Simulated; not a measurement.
Reactions of C$_{2}$H$_{9}$AlOSi (`C[CH2][AlH][O][SiH3]`).

Calculated with an electronic-structure code (gas phase, PBE0-D4/def2-TZVP geometries, no zero-point term in ΔE). CCSD(T)/CBS adds triple-zeta CCSD(T) − MP2 to the extrapolated MP2 energy (def2 sets, frozen cores). This one scheme is used for every species. Functionals use def2-TZVPP. Elements past krypton have def2 core potentials. For Se, Te outer-core shells are correlated without core-valence functions, which leaves a few kJ/mol of doubt a bond. Scalar relativity is left out up to krypton. One conformer a species, not always the lowest.

```
                                                                                    reaction  ωB97M-V (kJ/mol)  CCSD(T)/CBS(def2) (kJ/mol)
                    `C[CH2][AlH][O][SiH3]` + `N[SiH3]` → `[SiH3]N[SiH3]` + `C[CH2][AlH][OH]`                55                          55
                                            `C[CH2][AlH][O][SiH3]` → `C[C](O)([AlH2])[SiH3]`               359                         366
`C[CH2][AlH][O][SiH3]` + `[CH3][Al]([F])[SH]` → `C[S][Al]([CH3])[F]` + `[CH3][AlH][O][SiH3]`                 5                           5
                                 `C[CH2][AlH][O][SiH3]` + BH₃ → `[BH2][AlH][O][SiH3]` + `CC`                20                          16
                               `C[CH2][AlH][O][SiH3]` + H₂Te → `CC[TeH]` + `[AlH2][O][SiH3]`                33                          23
     `C[CH2][AlH][O][SiH3]` + `FC[SiH2]O[SiH3]` → `F[CH2][AlH][O][SiH3]` + `CC[SiH2]O[SiH3]`                -1                          -1
                              `C[CH2][AlH][O][SiH3]` + H₂Se → `C[CH2][AlH][SeH]` + `O[SiH3]`                37                          33
                   `C[CH2][AlH][O][SiH3]` + `NCC1CO1` → `C[CH2][AlH][CH2]N` + `[SiH3]OC1CO1`               211                         220
         `C[CH2][AlH][O][SiH3]` + `F[SiH2][SiH3]` → `C[CH2][AlH2]` + `F[SiH]([SiH3])O[SiH3]`                43                          44
 `C[CH2][AlH][O][SiH3]` + `[F][Al]([SH])[SH]` → `C[CH2][AlH][SH]` + `[F][Al]([SH])[O][SiH3]`                -4                          -6
```

Largest T1 diagnostic: 0.013, for `F[SiH]([SiH3])O[SiH3]`.

Wall-clock times of runs on species here (3 to 15 atoms): PBE0-D4/def2-TZVPP single point (29 runs), 0.25 to 8.5 s each on 2 to 4 threads, plus one NVIDIA H100 GPU for one of the runs; wB97M-V/def2-TZVPP single point (29 runs), 0.95 to 32 s each on 2 to 4 threads, plus one NVIDIA H100 GPU for one of the runs; PBE0-D4/def2-TZVP relaxation (29 runs), 1.4 s to 2.1 min each on 2 to 4 threads, plus one NVIDIA H100 GPU for one of the runs; PBE0-D4/def2-TZVP vibrational analysis (24 runs), 1.5 s to 6.4 min each on 2 to 4 threads. They ran on various AMD EPYC, Arm Neoverse and Intel Xeon processors (where recorded). Some hosts and some GPUs were shared, and the program was a development build.
